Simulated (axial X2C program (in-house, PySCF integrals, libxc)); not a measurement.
## Curves of SPaS⁻ from open-shell CI on f(δφ)1 s1 f(π)0

Computed with an axial X2C code built on PySCF integrals: two-component X2C with atomic mean-field Coulomb and Gaunt terms, basis S dyall-v2z, Pa dyall-v2z (cores contracted in-house). Orbitals come from Hartree–Fock averaged over the configuration Pa f(δφ)1 s1 f(π)0; CI then distributes these electrons over the f(δφ), s, f(π) shells of Pa.

Scan along the symmetric stretch (R is each bond); masses S 31.972 u, Pa 231.036 u, S 31.972 u. Energies in cm⁻¹ from the lowest point; levels are followed by energy order within each Ω. Lowest level at 2.514 Å: 100% f(δφ)1 s1.

```tsv
R (Å)	(1)Ω=2	(1)Ω=3	(1)Ω=1	(2)Ω=2	(1)Ω=4	(2)Ω=3	(3)Ω=3
2.338	6367	6864	8320	8497	11003	11748	12524
2.426	1502	2031	3917	4084	6168	6992	8136
2.514	0	557	2744	2880	4698	5575	6990
2.615	1386	1971	4363	4477	6120	7049	8662
2.715	5126	5735	8243	8320	9893	10867	12587
2.828	11276	11910	14464	14494	16077	17098	18867
2.967	20560	21221	23707	23728	25399	26472	28240
```

(1) Fit the curves (1)Ω=2, (1)Ω=3, (1)Ω=1, (2)Ω=2, (1)Ω=4, (2)Ω=3, (3)Ω=3 near their minima.

The 7 lowest curves are shown; the next is (3)Ω=2, from 7319 cm⁻¹.

Dynamic correlation is missing, so gaps between terms are too wide and other configurations may lie lower; the lowest level listed is that of this model, not necessarily the ground state. At most 6 roots were kept for each Ω > 0 (twice that for Ω = 0) within 3.5 eV of the lowest, so higher up levels can be missing between those listed; levels with Ω > 0 are doubly degenerate and listed once, Ω = 0 levels singly. States that fill the shells left empty in the average are placed too high. For an anion, levels above electron detachment are held by the basis set. The molecule was held linear; bending was not examined.

Results:

(1) From the open-shell CI curves, Te from the lowest:

```tsv
level	Te (cm⁻¹)	Re (Å)	ωe (cm⁻¹)
(1)Ω=2	0	2.518	413.8
(1)Ω=3	558	2.517	414.2
(1)Ω=1	2740	2.508	410.5
(2)Ω=2	2878	2.509	410.8
(1)Ω=4	4699	2.516	414.5
(2)Ω=3	5577	2.515	415.0
(3)Ω=3	6984	2.507	412.6
```

Without dynamic correlation distances can be off by several hundredths of an Å (long for ionic bonds, short for multiple bonds) and the wavenumbers are rough.

Run times: 9 timed runs behind this (inputs of 3 atoms) took 1.6 to 52 s of wall time each (median 2.8 s), on one thread of Arm Neoverse V1. The hosts were shared with other jobs, which can slow a run.
